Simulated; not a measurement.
V4+, configuration [Ar] 3d1.

All-electron calculation, Dirac Kohn-Sham, BP86, spin-unpolarised, spherical densities, finite nucleus; open shells fill j = l - 1/2 first; Fermi nuclear charge, rms radius 3.6002 fm. Program: a radial shooting solver on a logarithmic mesh with Libxc functionals.

Energy parts (eV):
total: -25736.827
kinetic: 26017.860
electron-nucleus: -60241.238
Hartree: 9683.602
exchange-correlation: -1197.051

Orbitals (lengths in bohr, moments of r in powers of bohr; r(90%) holds 90 % of the orbital's charge):
orbital  occ.  eigenvalue (eV)  r(90%)  small-component weight
1s1/2       2        -5421.475   0.119                6.80e-03
2s1/2       2        -659.8103   0.478                1.20e-03
2p1/2       2        -564.9316   0.448                1.18e-03
2p3/2       4        -557.8336   0.451                1.17e-03
3s1/2       2        -123.2955    1.37                2.67e-04
3p1/2       2         -97.0487    1.47                2.38e-04
3p3/2       4         -96.1346    1.48                2.35e-04
3d3/2       1         -55.2724    1.74                1.68e-04
3d5/2       0         -55.1732    1.75                1.67e-04
4s1/2       0         -38.3995    3.32                6.68e-05
4p1/2       0         -31.6207    3.72                5.64e-05
4p3/2       0         -31.4597    3.74                5.60e-05

The highest occupied level is 3d3/2 at -55.272 eV. The density falls to 0.001 e/bohr^3 at r = 2.53 bohr. For comparison, the ionisation energy in NIST's Atomic Spectra Database is 65.282 eV (measured). In exact Kohn-Sham theory the highest level is minus the ionisation energy, but local and semilocal functionals leave it too shallow, through self-interaction and a potential that decays too fast; potentials with the right tail come closer. Summed over all electrons, <r^2> = 10.70 bohr^2, which gives a Langevin (diamagnetic) susceptibility term of -8.48 x 10^-6 cm^3/mol.

Run on one thread of a shared host, so times are rough (Arm Neoverse N1): 0.12 s of CPU time, 0.12 s wall, 14 iterations on 2189 mesh points.

Beside tabulated values, note that spin-unpolarised runs miss the spin-polarisation part of the exchange energy of open shells.
